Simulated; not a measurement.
Born–Oppenheimer molecular dynamics of CH6BClSSi (11 atoms, charge 0, multiplicity 1). It starts from a relaxed structure.

Computed with RKS PBE0-D4/STO-3G.

- ensemble: NVT, Langevin thermostat
- time step: 0.5 fs
- steps asked: 250
- set temperature: 50 K
- friction: 0.05 /fs
- masses: H 2.014 u
- seed: 396671

First frame:

```xyz
11
Properties=species:S:1:pos:R:3
S -2.158 0.969 0.586
Si -1.120 -0.083 -0.943
B 0.712 -0.568 -0.433
C 1.176 -0.520 1.061
Cl 1.749 1.164 0.428
H -1.283 2.002 0.595
H -1.135 0.669 -2.181
H -1.874 -1.295 -1.173
H 1.469 -1.018 -1.204
H 2.071 -1.058 1.411
H 0.458 -0.319 1.873
```

What does the run give?

All steps were run.

```yaml
steps_done: 250
time_covered: 125 fs
mean_temperature_over_the_second_half: 49 K
spread_of_the_potential_energy_over_the_second_half: 1.5 meV per atom
mean_potential_energy_of_the_second_half_above_the_start: 5.9 meV per atom
```

A run of 0.12 ps of so small a system gives no equilibrium averages. Limits of this set-up: minimal basis.

What happens to the structure?

The same pairs are bonded in the first frame and the last. Pairs count as bonded within 1.25 times the sum of covalent radii (0.12 Å more for H–H). The details hang on the random start.

How do temperature and energy run in time?


| time (fs) | T (K) | potential energy less start (eV) |
| --- | --- | --- |
| 0.0 | 45 | 0.000 |
| 4.0 | 29 | 0.019 |
| 8.0 | 20 | 0.027 |
| 12.0 | 34 | 0.028 |
| 16.0 | 29 | 0.037 |
| 20.0 | 35 | 0.044 |
| 24.0 | 34 | 0.041 |
| 28.0 | 43 | 0.035 |
| 32.0 | 47 | 0.042 |
| 36.0 | 66 | 0.022 |
| 40.0 | 53 | 0.041 |
| 44.0 | 44 | 0.040 |
| 48.0 | 48 | 0.034 |
| 52.0 | 43 | 0.044 |
| 56.0 | 48 | 0.035 |
| 60.0 | 56 | 0.033 |
| 64.0 | 58 | 0.032 |
| 68.0 | 57 | 0.040 |
| 72.0 | 39 | 0.065 |
| 76.0 | 33 | 0.059 |
| 80.0 | 38 | 0.067 |
| 84.0 | 54 | 0.071 |
| 88.0 | 60 | 0.076 |
| 92.0 | 51 | 0.093 |
| 96.0 | 49 | 0.092 |
| 100.0 | 48 | 0.066 |
| 104.0 | 59 | 0.050 |
| 108.0 | 57 | 0.049 |
| 112.0 | 47 | 0.062 |
| 116.0 | 39 | 0.084 |
| 120.0 | 51 | 0.064 |
| 124.0 | 39 | 0.064 |

The run took 6.3 min on 1 thread of Arm Neoverse V2, with other jobs on the host, peak memory 0.098 GiB.
